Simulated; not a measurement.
The numbers below are computed, except where a source is named.
Neutral radium, 88 electrons, occupied as [Rn] 7s2 (the NIST ground configuration). Code: a radial shooting solver on a logarithmic mesh with Libxc functionals. Model: scalar-relativistic Kohn-Sham, PBE, spin-polarised, spherical densities, point nucleus.

Unscreened Slater integrals over Kohn-Sham orbitals (hartree). They are taken over the spin-up orbitals. Empty in this configuration: 6d.

integral,value
"F0(7s,7s)",0.19043
"F0(7s,6p)",0.23555
"G1(7s,6p)",0.022191
"F0(7s,6s)",0.24068
"G0(7s,6s)",0.0087616
"F0(7s,5d)",0.24875
"G2(7s,5d)",0.0077323
"F0(7s,6d)",0.19873
"G2(7s,6d)",0.087408
"F0(6p,6p)",0.43003
"F2(6p,6p)",0.23412
"F0(6p,6s)",0.47270
"G1(6p,6s)",0.29323
"F0(6p,5d)",0.52785
"F2(6p,5d)",0.17183
"G1(6p,5d)",0.054502
"G3(6p,5d)",0.050363
"F0(6p,6d)",0.26988
"F2(6p,6d)",0.10590
"G1(6p,6d)",0.10165
"G3(6p,6d)",0.062792
"F0(6s,6s)",0.53727
"F0(6s,5d)",0.63395
"G2(6s,5d)",0.11562
"F0(6s,6d)",0.27813
"G2(6s,6d)",0.042971
"F0(5d,5d)",0.90367
"F2(5d,5d)",0.47870
"F4(5d,5d)",0.32444
"F0(5d,6d)",0.28810
"F2(5d,6d)",0.045406
"F4(5d,6d)",0.017129
"G0(5d,6d)",0.0073707
"G2(5d,6d)",0.0094531
"G4(5d,6d)",0.0079623
"F0(6d,6d)",0.21265
"F2(6d,6d)",0.10487
"F4(6d,6d)",0.067178

The run behind this needed 0.41 s (wall time) on one thread (processor not recorded).
